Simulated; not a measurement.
Start from `C=C[Si](F)(F)Cl` and change one atom or group to get `C=C[Si](F)(Cl)Cl`.

PBE0-D4/def2-TZVP geometries, multiplicity 1. Each molecule was computed in one conformer, which needn't be the lowest.

| property | `C=C[Si](F)(F)Cl` |
| --- | --- |
| LUMO energy (PBE/def2-TZVPP) / eV | -2.19 |
| size of the dipole moment (ωB97M-V/def2-TZVPP) / D | 2.40 |
| LUMO energy (ωB97M-V/def2-TZVPP) / eV | 0.96 |
| HOMO–LUMO gap (PBE/def2-TZVPP) / eV | 5.40 |
| HOMO energy (PBE/def2-TZVPP) / eV | -7.59 |
| zero-point energy (PBE0-D4/def2-TZVP) / kJ/mol | 134.0 |

**Question.** What does the change do to each property? (An estimate is asked.)

**Answer.** The calculation gave: 
```json
{"property": "LUMO energy (PBE/def2-TZVPP) / eV", "`C=C[Si](F)(Cl)Cl`": "-2.16", "shift": "0.03"}
{"property": "size of the dipole moment (ωB97M-V/def2-TZVPP) / D", "`C=C[Si](F)(Cl)Cl`": "2.20", "shift": "-0.20"}
{"property": "LUMO energy (ωB97M-V/def2-TZVPP) / eV", "`C=C[Si](F)(Cl)Cl`": "0.98", "shift": "0.02"}
{"property": "HOMO–LUMO gap (PBE/def2-TZVPP) / eV", "`C=C[Si](F)(Cl)Cl`": "5.32", "shift": "-0.08"}
{"property": "HOMO energy (PBE/def2-TZVPP) / eV", "`C=C[Si](F)(Cl)Cl`": "-7.48", "shift": "0.11"}
{"property": "zero-point energy (PBE0-D4/def2-TZVP) / kJ/mol", "`C=C[Si](F)(Cl)Cl`": "130.6", "shift": "-3.4"}
```

Dipoles are sizes alone; their direction can turn.

Positive LUMOs are unbound, so they and the gaps depend on the basis.

Wall times of runs on species here (9 atoms): PBE0-D4/def2-TZVPP single point (2 runs), 2.9 to 3.3 s each; B97M-V/def2-TZVPP single point (2 runs), 5.5 to 9.5 s each; PBE0-D4/def2-TZVP relaxation (2 runs), 25 to 34 s each; PBE0-D4/def2-TZVP vibrational analysis (2 runs), 2 to 2.5 min each. They ran on 4 threads of Intel Xeon 6975P-C (where recorded). Some hosts were shared with other jobs. The program was a development build.
